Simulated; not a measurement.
```yaml
crystal:
  periodic: [false, false, false]
  atoms:
    - {symbol: Si, position_ang: [-1.611558, -1.429700, -0.921593]}
    - {symbol: Si, position_ang: [-0.944689, 2.065298, -0.575659]}
    - {symbol: Si, position_ang: [0.587922, -0.326668, 2.212810]}
    - {symbol: Si, position_ang: [0.820925, -1.992710, 0.372571]}
    - {symbol: Si, position_ang: [1.481738, 1.445333, 0.701690]}
    - {symbol: Si, position_ang: [0.030161, 0.191398, -1.994847]}
    - {symbol: C, position_ang: [-0.236236, -0.010254, 0.569366]}
    - {symbol: C, position_ang: [1.239226, -0.238645, -0.006497]}
    - {symbol: C, position_ang: [-1.367479, 0.295948, -0.357842]}
basis:
  gaussian: {orbitals: def2-TZVP, initial_orbitals: start.molden}
total_charge: 1
magnetization: {spin_polarized: true, initial_magnetization: 1}
hamiltonian: {xc: {name: CAM-B3LYP}, dispersion: d4}
scf: {omitted_lower_state_checks: [starts]}
output: {orbitals: {seedname: orbitals}}
```

The file start.molden holds the orbitals of an earlier run on this structure, at another level or in another basis.

```sh
$ dft run in.yaml --threads 4 --pin off --events-out ev --progress --plain --max-ram 4787MiB
```

Problem. Does this run fit into the memory that it is given?

Solution. No. It has 315 basis functions, and the program plans for 5.31 GiB where 4.67 GiB are given.

The CAM-B3LYP-D4/def2-TZVP single point behind this (9 atoms in its input) lasted 5.5 s of wall time on 4 threads of Arm Neoverse V1. The host was shared, and the program was a development build.
